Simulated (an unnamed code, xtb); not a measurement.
One start relaxed at several levels (xtb for GFN2-xTB, else the unnamed code in def2-TZVPD with def2 ECPs; the unnamed code runs restricted): [InHCl3]−, start shape: trigonal monopyramidal, Cl at the apex.

```xyz
5

In    -0.0314    -0.4072    -0.3322
Cl     0.7498     1.2486     1.4106
Cl    -0.1648     1.4524    -2.0392
Cl    -2.0434    -0.9598     1.0946
H      1.4898    -1.3339    -0.1336
```
Charge -1, spin multiplicity 1.

Bonds are judged by distance (1.2 times the sum of covalent radii, 1.32 for bridging hydrogen, 1.5 where pieces are held stiffly; atoms across a flat four-ring of two O, N, S or halogen bridges, and doubly bridged s-block atoms, are not joined).

```csv
level,first stationary point,lowering from it (kcal/mol),final structure,point group,Cl–In bonds (Å),In–H bonds (Å),lowest mode (cm⁻¹),"rough cost (core-s, shared machine)"
GFN2-xTB,minimum,0.0,"same bonds, tetrahedral",C3v,2.350,1.699,86,-
PBE0-D3(BJ),minimum,0.0,"same bonds, tetrahedral",C3v,___,___,91,200
```

Q: Estimate the withheld PBE0-D3(BJ) entries.

A: 
- PBE0-D3(BJ), Cl–In bonds (Å): 2.408
- PBE0-D3(BJ), In–H bonds (Å): 1.728
